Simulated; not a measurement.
Values are calculated unless marked as measured or tabulated.
Neutral californium, configuration [Rn] 5f9 6d1 7s2 (not the ground configuration). Code: a radial shooting solver on a logarithmic mesh with Libxc functionals. Model: Dirac Kohn-Sham, PBE, spin-unpolarised, spherical densities, finite nucleus; open shells fill j = l - 1/2 first; Fermi nuclear charge, rms radius 5.84 fm (estimated from 0.836 A^(1/3) + 0.57 fm).

Radial electron density D(r) = 4 pi r^2 rho(r):

r (bohr),D(r) (e/bohr)
0.001571,55.06
0.002163,76.86
0.002979,102.6
0.004102,129.0
0.005649,150.0
0.007842,158.1
0.0108,150.5
0.01487,138.4
0.02048,143.7
0.02821,173.4
0.03884,192.7
0.05349,170.5
0.07367,159.2
0.1014,188.3
0.1397,160.7
0.1924,121.7
0.2649,141.0
0.3649,93.08
0.5025,50.61
0.692,44.37
0.9529,26.91
1.323,14.76
1.822,6.775
2.509,2.406
3.455,1.077
4.758,0.4486
6.552,0.09909
9.023,0.009575
12.43,0.0003526

D(r) has 4 maxima, at r = 0.00778, 0.0382, 0.108, 0.263 bohr, and minima at 0.0165, 0.0675, 0.189 bohr, inside which lie 2.11, 10.82, 30.25 electrons.

The run behind this took 0.21 s on one thread (processor not recorded).
